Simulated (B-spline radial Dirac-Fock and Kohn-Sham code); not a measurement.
Electron momentum distribution of Fr⁹⁺: Compton profiles

System: Fr⁹⁺ in the configuration [Xe] 4f14 5d10.

The computed values come from a radial B-spline solver: the impulse approximation on Dirac-Fock orbitals of the configuration average with a finite nucleus. pz is in atomic units of momentum; subshell profiles are per electron, for a selection of subshells; open shells are spread over both j values by their weights.

| pz | J total | J 2p3/2 | J 4p1/2 | J 5p1/2 | J 5d5/2 |
| --- | --- | --- | --- | --- | --- |
| 0 | 6.303 | 0.0162 | 0.0798 | 0.179 | 0.168 |
| 0.3 | 6.281 | 0.0162 | 0.0798 | 0.179 | 0.168 |
| 0.4 | 6.264 | 0.0162 | 0.0798 | 0.179 | 0.168 |
| 0.5 | 6.241 | 0.0162 | 0.0798 | 0.178 | 0.168 |
| 0.6 | 6.212 | 0.0162 | 0.0798 | 0.178 | 0.168 |
| 0.8 | 6.135 | 0.0162 | 0.0797 | 0.176 | 0.167 |
| 1 | 6.029 | 0.0162 | 0.0796 | 0.172 | 0.166 |
| 1.2 | 5.888 | 0.0162 | 0.0795 | 0.165 | 0.164 |
| 1.4 | 5.710 | 0.0162 | 0.0792 | 0.156 | 0.159 |
| 1.6 | 5.496 | 0.0162 | 0.0788 | 0.145 | 0.152 |
| 1.8 | 5.251 | 0.0162 | 0.0783 | 0.132 | 0.143 |
| 2 | 4.982 | 0.0162 | 0.0775 | 0.117 | 0.131 |
| 2.5 | 4.279 | 0.0162 | 0.0749 | 0.0797 | 0.0964 |
| 3 | 3.651 | 0.0162 | 0.0708 | 0.0483 | 0.0620 |
| 4 | 2.836 | 0.0162 | 0.0588 | 0.0168 | 0.0194 |
| 5 | 2.395 | 0.0162 | 0.0439 | 0.0117 | 0.00715 |
| 7 | 1.721 | 0.0161 | 0.0186 | 0.00918 | 0.00559 |
| 10 | 0.9988 | 0.0158 | 0.00589 | 0.00204 | 0.00226 |
| 15 | 0.4918 | 0.0144 | 0.00470 | 0.00105 | 0.000387 |
| 20 | 0.2797 | 0.0122 | 0.00187 | 0.000481 | 0.000349 |
| 30 | 0.1109 | 0.00713 | 0.000319 | 6.73e-05 | 0.000120 |
| 40 | 0.05266 | 0.00354 | 0.000290 | 6.01e-05 | 2.80e-05 |
| 60 | 0.01712 | 0.000780 | 0.000112 | 2.37e-05 | 1.88e-06 |
| 100 | 0.003883 | 5.49e-05 | 1.26e-05 | 2.69e-06 | < 1e-6 |

J(0) = 6.303. The 5d5/2 subshell gives the largest part, 16 %.

Mean momentum ⟨p⟩ by subshell (a.u.): 1s1/2 100, 2s1/2 35.7, 2p1/2 46.6, 2p3/2 38.7, 3s1/2 17.9, 3p1/2 21.3, 3p3/2 18.9, 3d3/2 22.7, 3d5/2 22.0, 4s1/2 9.44, 4p1/2 10.6, 4p3/2 9.64, 4d3/2 10.8, 4d5/2 10.5, 4f5/2 11.3, 4f7/2 11.1, 5s1/2 4.46, 5p1/2 4.80, 5p3/2 4.37, 5d3/2 4.41, 5d5/2 4.27.
